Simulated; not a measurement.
Reactions of `[AlH2][CH]=[CH][SnH3]`.

Program: an electronic-structure code. Geometries: PBE0-D4/def2-TZVP. ΔE: electronic, gas phase. CCSD(T)/CBS adds triple-zeta CCSD(T) − MP2 to the extrapolated MP2 energy (def2 sets, frozen cores). This one scheme is used for every species. Double bonds are as drawn, so ΔE can hold a change between cis and trans. DFT in def2-TZVPP. Elements past krypton have def2 core potentials. For Sn outer-core shells are correlated without core-valence functions, which leaves a few kJ/mol of doubt a bond. One conformer a species, not always the lowest. Close contacts that the SMILES don't draw, and that count in the energies: Al···F 2.01 Å in `CB(F)[NH][AlH2]`.

```csv
reaction,CCSD(T)/CBS(def2) (kJ/mol)
`[AlH2]/[CH]=[CH]/[SnH3]` + `OB1CC1` → `[AlH2][O]B1CC1` + `C=[CH][SnH3]`,-140
`[AlH2]/[CH]=[CH]/[SnH3]` + `NC=O` → `N[C](=O)[SnH3]` + `C=[CH][AlH2]`,4
`[AlH2]/[CH]=[CH]/[SnH3]` + `BC(=C)O` → `B[C](=C)[SnH3]` + `O/C=[CH]\[AlH2]`,?
`[AlH2]/[CH]=[CH]/[SnH3]` + `OBO` → `OB[O][SnH3]` + `C=[CH][AlH2]`,?
`[AlH2]/[CH]=[CH]/[SnH3]` + `CB(N)F` → `CB(F)[NH][AlH2]` + `C=[CH][SnH3]`,-90
`[AlH2]/[CH]=[CH]/[SnH3]` + `BS` → `B[S][AlH2]` + `C=[CH][SnH3]`,?
`[AlH2]/[CH]=[CH]/[SnH3]` + `[AlH2][SH]` → `[AlH2][S][SnH3]` + `C=[CH][AlH2]`,-90
`[AlH2]/[CH]=[CH]/[SnH3]` + `[SiH3]S` → `[SiH3][S][SnH3]` + `C=[CH][AlH2]`,-90
`[AlH2]/[CH]=[CH]/[SnH3]` + H–F → `F/C=[CH]/[AlH2]` + `[SnH4]`,43
`[AlH2]/[CH]=[CH]/[SnH3]` + `O/C=N/[SiH3]` → `[AlH2][O]/C=N\[SiH3]` + `C=[CH][SnH3]`,-114
```

Task: Fill in the missing values. (An estimate is asked.)

Result: the program gave: `[AlH2]/[CH]=[CH]/[SnH3]` + `BC(=C)O` → `B[C](=C)[SnH3]` + `O/C=[CH]\[AlH2]`: -19.1 kJ/mol; `[AlH2]/[CH]=[CH]/[SnH3]` + `OBO` → `OB[O][SnH3]` + `C=[CH][AlH2]`: -51.6 kJ/mol; `[AlH2]/[CH]=[CH]/[SnH3]` + `BS` → `B[S][AlH2]` + `C=[CH][SnH3]`: -99.2 kJ/mol.

Largest T1 diagnostic: 0.016, for `N[C](=O)[SnH3]`.

Wall-clock times of runs on species here (2 to 11 atoms): PBE0-D4/def2-TZVPP single point (25 runs), 0.15 to 15 s each on 2 to 4 threads; PBE0-D4/def2-TZVP relaxation (25 runs), 0.76 to 92 s each on 2 to 4 threads; CCSD(T)/def2-TZVPP single point (25 runs), 0.25 s to 3.8 min each on 2 to 4 threads, plus one NVIDIA H100 GPU for one of the runs; PBE0-D4/def2-TZVP vibrational analysis (18 runs), 1.2 s to 6.5 min each on 2 to 4 threads. They ran on various AMD EPYC, Arm Neoverse and Intel Xeon processors (where recorded). Some hosts and some GPUs were shared, so the times are rough. The program was a development build.
